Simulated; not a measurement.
The same group exchange along the group B, Ga, In.

Isolated molecules relaxed with PBE0-D4/def2-TZVP; ΔE leaves out vibrations. CCSD(T)/CBS is the MP2 limit (def2-TZVPP, def2-QZVPP) plus CCSD(T) − MP2 in def2-TZVPP, frozen cores. Elements past krypton have def2 core potentials. For Ga, In outer-core shells are correlated without core-valence functions, which leaves a few kJ/mol of doubt a bond. Scalar relativity is left out up to krypton.

| reaction | HF/CBS(def2) (kJ/mol) |
| --- | --- |
| `BC(C)C` + disilane → `B[SiH2][SiH3]` + propane | 11 |
| `C[CH](C)[GaH2]` + disilane → `[SiH3][SiH2][GaH2]` + propane | -57 |
| `C[CH](C)[InH2]` + disilane → `[SiH3][SiH2][InH2]` + propane | -87 |

(1) Give the CCSD(T)/CBS values in the same order. (Estimate.)

Largest T1 diagnostic: 0.014, for `B[SiH2][SiH3]`.

Results:

(1) The program gave: 8, -50, -75 kJ/mol.

Wall-clock times of runs on species here: PBE0-D4/def2-TZVP vibrational analysis (8 runs), 20 s to 10 min each. They ran on 2 to 4 threads of Arm Neoverse V1 or Arm Neoverse V2 (where recorded). Some shared hosts; development build.
